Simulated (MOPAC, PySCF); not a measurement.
Isomers of C2H4N2O. Gas-phase values, no solvent. One relaxed conformer stands for each flexible species; it need not be the lowest. Strings in code marks are SMILES.

Quantity: electronic energy of isomers of C2H4N2O relative to `[H]/N=C/NC=O` (N–C–N–C torsion 0°, C–N–C–O torsion 0°), in eV. Semi-empirical values (MOPAC) are differences of heats of formation.

Level 1: B3LYP/3-21G // PBE-D3(BJ)/def2-TZVP (PySCF)
Level 2: BP86/6-31G* // PBE-D3(BJ)/def2-TZVP (PySCF)
Level 3: HF/3-21G // PBE-D3(BJ)/def2-TZVP (PySCF)
Level 4: PM6 // PBE-D3(BJ)/def2-TZVP (MOPAC)

| species | level 1 | level 2 | level 3 | level 4 |
|---|---|---|---|---|
| `[H]/N=C\N=C\O` (N–C–N–C torsion 180°, N–C–O–H torsion 0°) | 0.52 | 0.306 | 0.49 | 0.222 |
| `N#COCN` | 0.427 | 0.78 | 0.223 | 0.191 |
| `[H]/N=C1/NCO1` | 1.00 | 0.65 | 0.97 | 0.56 |
| `[H]/N=C/O/C=N/[H]` (N–C–O–C torsion -32°, C–O–C–N torsion -32°) | 0.91 | 0.82 | 0.82 | 0.90 |
